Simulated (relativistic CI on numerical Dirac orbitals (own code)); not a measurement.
# Pa: what numerical and physical settings do to a radial Dirac CI calculation

Reference input:

```
atom Pa  Z=91  charge=0  electrons=91
nucleus A=231  rms_radius_fm=5.6995
hamiltonian dirac-coulomb  breit=on  qed=on  c_scale=1
orbitals kli  potential=per-configuration
slater_scale 1
correlation none
mixing on
grid step=0.0125 r_max=323.6
scf mixing=0.4 start=green max_iterations=150 tolerance=2e-08 node_fill=0.05
configurations
  [Rn] 5f2 6d 7s2
  [Rn] 5f 6d2 7s2
  [Rn] 6d3 7s2
end
```

Computed lowest total energy -27212.83476 Ha, first excitation 1469.8 cm⁻¹, 48 SCF steps. Runs with settings changed; * marks those that are bad on purpose (the QED terms keep the true α when c is scaled):

```csv
Changed,Outcome,Lowest level,ΔE (Ha),First excitation (cm⁻¹),SCF steps,Message
speed of light × 0.8,converged,6d3 4F_3/2,-2000,1728.2,43,
start potential bare,converged,5f 6d2 4H°_7/2,2.71e-09,1469.8,99,
QED terms off,converged,5f 6d2 4H°_7/2,-25.3,1524.8,48,
end of the grid at 970.8 bohr,converged,5f 6d2 4H°_7/2,7.28e-12,1469.8,48,
grid step 0.08 *,converged,5f 6d2 4H°_7/2,0.0118,1450.1,48,
end of the grid at 9.71 bohr *,not converged,,,,19,orbital 6p1/2 not found
```

With so few configurations and no correlation the model can put configurations in the wrong order; the tabulated ground configuration is [Rn] 5f2 6d 7s2.
